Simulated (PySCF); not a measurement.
Numbering as in the mapped SMILES `[BH2:1][BH:2][CH:3]1[CH:4]=[CH:5]1`. Hydrogens are named by the atom that carries them.

Geometry: PBE0-D3(BJ)/def2-SVP; GIAO shifts from PySCF 2.14.0 with density-fitted response routines, gas phase, non-relativistic, averaged over equivalent atoms.

At PBE0/aug-cc-pVDZ (169 basis functions, 12 s wall time on 1 thread of an Arm Neoverse V2, shared host):
```
      atoms  δ (ppm)
         B1    100.3
         B2     99.1
      C4/C5    111.0
         C3     20.0
      H(B1)     9.96
      H(B2)     8.54
H(C4)/H(C5)     7.44
      H(C3)     2.13
```

Chemical shifts δ = σref − σ; ¹¹B (110.17 ppm) vs BF3·OEt2; TMS for ¹³C (195.12 ppm), ¹H (31.39 ppm), all at this level.

**Question.** Predict the values at KT2/pcSseg-2 on the same geometry.

**Answer.** 
```
      atoms  δ at KT2/pcSseg-2  change
         B1              102.7    +2.4
         B2              101.0    +1.9
      C4/C5              113.3    +2.3
         C3               22.6    +2.6
      H(B1)               9.57   -0.39
      H(B2)               8.26   -0.28
H(C4)/H(C5)               7.30   -0.14
      H(C3)               2.27   +0.14
```

References, each an isolated molecule treated in the same way: BF3·OEt2 for ¹¹B (σ = 98.29 ppm); TMS for ¹³C (σ = 182.28 ppm) and ¹H (σ = 31.18 ppm).

The largest change is at C3 (three-membered-ring carbon). Cost: 264 basis functions, 40 s wall time on 1 thread of an Arm Neoverse V1, shared host.

A carbon bonded to boron is broadened by the quadrupolar boron nucleus and is often missing from a measured spectrum.
